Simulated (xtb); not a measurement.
H4P (SMILES [PH4+]), charge +1, singlet, geometry from GFN2-xTB, atoms displaced at random by about 0.06 Å a coordinate; GFN2-xTB (xtb).

This input is right and runs as meant.

Input for xtb:
```
$ xtb mol.xyz --gfn 2 --chrg 1 --uhf 0 --ohess --json

# file mol.xyz
5

P      0.12572818    -0.03222154     0.01693742
H      0.02848432     1.25372332    -0.45715153
H      1.05592971    -0.73144374    -0.36650704
H     -1.14361452    -0.69410894    -0.51905907
H      0.00432479     0.09736031     1.47621177
```

It converges to -4.07821 Eh.

Edit:
```diff
-$ xtb mol.xyz --gfn 2 --chrg 1 --uhf 0 --ohess --json
+$ xtb mol.xyz --gfn 2 --chrg 1 --uhf 0 --ohess --solvent --json
```

### Question
What does the program do after this edit?

### Answer
An option is misspelt. The program ignores the option; the run is otherwise unchanged.

Edit:
```diff
-$ xtb mol.xyz --gfn 2 --chrg 1 --uhf 0 --ohess --json
+$ xtb mol.xyz --gfn 2 --chrg 1 --uhf 0 --hess --json
```

### Question
Predict the outcome of the edited job.

### Answer
--hess was run on a geometry that wasn't optimised. The run ends without an error, but with the wrong result: -4.05358 Eh against -4.07821 Eh for the correct input (15.46 kcal/mol). Signs: gap 7.05 eV in place of 8.47 eV; gradient norm 0.189 Eh/bohr in place of 0.001 Eh/bohr.

Edit:
```diff
-$ xtb mol.xyz --gfn 2 --chrg 1 --uhf 0 --ohess --json
+$ xtb mol.xyz --gfn 3 --chrg 1 --uhf 0 --ohess --json
```

### Question
What does the program do after this edit?

### Answer
--gfn 3 names no method. The program accepts it and gives the same energy as the correct input, -4.07821 Eh, so here the slip does no harm.
